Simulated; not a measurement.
Values are calculated unless marked as measured or tabulated.
Am I, configuration [Rn] 5f7 7s1.75 7p0.25 (fractional occupations, a model configuration). Code: a radial shooting solver on a logarithmic mesh with Libxc functionals. Model: scalar-relativistic Kohn-Sham, SCAN, spin-polarised, spherical densities, finite nucleus; open shells are filled with parallel spins first (spin-orbit coupling, left out, can overturn this in heavy ions); meta-GGA in the generalised Kohn-Sham scheme; Fermi nuclear charge, rms radius 5.9048 fm.

Local quantities along the radius. ELF = 1/(1 + alpha^2) is the electron localisation function; alpha = (tau - tau_W)/tau_unif compares the Pauli kinetic energy density with that of the uniform gas (summed over spins). tau is taken from the large components.

```
   r/bohr * ELF (the largest magnitude, 1, reaches the edge; | marks zero)
0.0008759 |                                                      *
 0.001216 |                                                      *
 0.001702 |                                                      *
 0.002381 |                                                      *
 0.003332 |                                                      *
 0.004662 |                                                      *
 0.006472 |                                                     *
 0.009057 |                                               *
  0.01267 |                               *
  0.01774 |                  *
  0.02462 |                         *
  0.03445 |                                       *
  0.04821 |                                    *
  0.06746 |                   *
   0.0944 |                             *
    0.131 |                                     *
   0.1834 |                 *
   0.2566 |                                 *
   0.3591 |                                  *
   0.4985 |                *
   0.6975 |                                  *
   0.9761 |                         *
    1.366 |                          *
    1.911 |                            *
    2.653 |          *
    3.713 |          *
    5.195 |                              *
     7.27 |             *
    10.09 |*
    14.12 *
```

On this mesh the ELF has minima near r = 0.018, 0.067, 0.18, 0.50, 1.2, 3.1 bohr, which separate the shells, and maxima near 0.041 (0.74), 0.13 (0.69), 0.30 (0.72), 0.70 (0.64), 1.6 (0.56), 5.2 (0.57).

Cost: the calculation behind this took 4.1 s on one thread of Arm Neoverse N1. The host was shared with other jobs, which can slow a run.
